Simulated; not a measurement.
Program: an electronic-structure code.

input.yaml

```yaml
crystal:
  periodic: [false, false, false]
  atoms:
    - { symbol: Ga, position_ang: [-0.024937, -0.022132, -0.060282] }
    - { symbol: O, position_ang: [0.004047, -0.123159, 1.723347] }
    - { symbol: H, position_ang: [-0.868188, -0.168334, 2.135207] }
    - { symbol: H, position_ang: [1.39574, 0.048679, -0.68107] }
    - { symbol: H, position_ang: [-1.416162, -0.016453, -0.770103] }
basis:
  gaussian: { orbitals: def2-SVP }
hamiltonian:
  xc: r2scan
md:
  timestep: 0.25
  n_steps: 25
  ensemble: nve
  temperature: 700.0
  initial_velocities: maxwell_boltzmann
  seed: 824868
  masses: [{ species: Ga, mass: 0.0 }]
```

Run as:

```bash
$ dft run input.yaml --threads 1 --pin off --max-ram 2048MiB --backend cpu --events-out ev --progress --plain --runs-dir out
```

What does the program answer?

The input was rejected before any iteration.

```
Error: invalid value for `md.masses[].mass`: must be finite and > 0; got 0 u
```

The r2SCAN/def2-SVP dynamics run behind this (5 atoms in its input) lasted 0.02 s of wall time on one thread of Arm Neoverse V1. The host was shared, so the time is rough. The program was a development build.
